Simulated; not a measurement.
The numbers below are computed, except where a source is named.
Species: Fm72+. Configuration: [Ar] 3d10. Level of theory: scalar-relativistic Kohn-Sham, PBE, spin-polarised, spherical densities, point nucleus (a radial shooting solver on a logarithmic mesh with Libxc functionals).

Unscreened Slater integrals over Kohn-Sham orbitals (cm^-1). They are taken over the spin-up orbitals.

integral     value
F0(3d,3d)  1648800
F2(3d,3d)   847960
F4(3d,3d)   547510
F0(3d,3p)  1546000
F2(3d,3p)   743090
G1(3d,3p)   806270
G3(3d,3p)   536000
F0(3d,3s)  1581800
G2(3d,3s)   678100
F0(3d,2p)  2096800
F2(3d,2p)   617270
G1(3d,2p)   575770
G3(3d,2p)   330570
F0(3p,3p)  1488800
F2(3p,3p)   739990
F0(3p,3s)  1515500
G1(3p,3s)   988010
F0(3p,2p)  1983400
F2(3p,2p)   498800
G0(3p,2p)   203660
G2(3p,2p)   223340
F0(3s,3s)  1547200
F0(3s,2p)  2018900
G1(3s,2p)   212860
F0(2p,2p)  4177600
F2(2p,2p)  1952500

The calculation behind this took 0.15 s (wall time) on one thread (processor not recorded).
